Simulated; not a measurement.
Reactions of Cl$_{2}$FHSeTi, SMILES `[F][Ti]([Cl])([Cl])[SeH]`.

Gas-phase electronic energies from the program, PBE0-D4/def2-TZVP geometries. CBS: MP2 limit from def2 TZ/QZ plus the TZ coupled-cluster correction, frozen cores. This one scheme is used for every species. Functionals use def2-TZVPP. For Sc, Se, Ti outer-core shells are correlated without core-valence functions, which leaves a few kJ/mol of doubt a bond. Scalar relativity is left out up to krypton. Each species was taken in one conformer, which may not be the lowest.

```
                                                                                                                                                   reaction  revPBE-D4 (eV)  CCSD(T)/CBS(def2) (eV)
                                                                        `[F][Ti]([Cl])([Cl])[SeH]` + `C=C(F)Cl` → `C=C(Cl)[SeH]` + `[F][Ti]([F])([Cl])[Cl]`           -0.96                   -0.92
                                                                                         `[F][Ti]([Cl])([Cl])[SeH]` + H–F → `[F][Ti]([F])([Cl])[Cl]` + H₂Se           -0.66                   -0.52
                                                                                         `[F][Ti]([Cl])([Cl])[SeH]` + H–F → `[F][Ti]([F])([Cl])[SeH]` + HCl           -0.19                   -0.07
                                                      `[F][Ti]([Cl])([Cl])[SeH]` + `[OH][Sc]([Cl])[Cl]` → `[Cl][Ti]([Cl])([Cl])[SeH]` + `[OH][Sc]([F])[Cl]`            0.06                    0.05
                                                        `[F][Ti]([Cl])([Cl])[SeH]` + `[OH][Al]([F])[SH]` → `[F][Ti]([SH])([Cl])[Cl]` + `[OH][Al]([F])[SeH]`            0.03                    0.04
`[F][Ti]([Cl])([Cl])[SeH]` + `CC1=CC(C(F)(F)F)=[O+][Ti-]([F])([F])([F])[O]1` → `CC1=CC(C(F)(F)F)=[O+][Ti-]([F])([Cl])([Cl])[O]1` + `[F][Ti]([F])([F])[SeH]`            0.11                    0.25
                                                                                        `[F][Ti]([Cl])([Cl])[SeH]` + HCl → `[F][Ti]([Cl])([Cl])[Cl]` + H₂Se           -0.45                   -0.42
```

Largest T1 diagnostic: 0.026, for `[F][Ti]([SH])([Cl])[Cl]`, so its coupled-cluster energy is less sure.

Wall times of runs on species here (2 to 18 atoms): revPBE-D4/def2-TZVPP single point (18 runs), 0.15 to 3.5 s each on 2 to 11 threads, plus one NVIDIA H100 GPU for 2 of the runs; PBE0-D4/def2-TZVPP single point (18 runs), 0.15 to 7 s each on 2 to 11 threads, plus one NVIDIA H100 GPU for 2 of the runs; PBE0-D4/def2-TZVP relaxation (18 runs), 0.65 to 78 s each on 2 to 11 threads, plus one NVIDIA H100 GPU for 2 of the runs; PBE0-D4/def2-TZVP vibrational analysis (16 runs), 1.2 s to 3.3 min each on 2 to 4 threads. They ran on various AMD EPYC, Arm Neoverse and Intel Xeon processors (where recorded). Some hosts were shared, and the program was a development build.
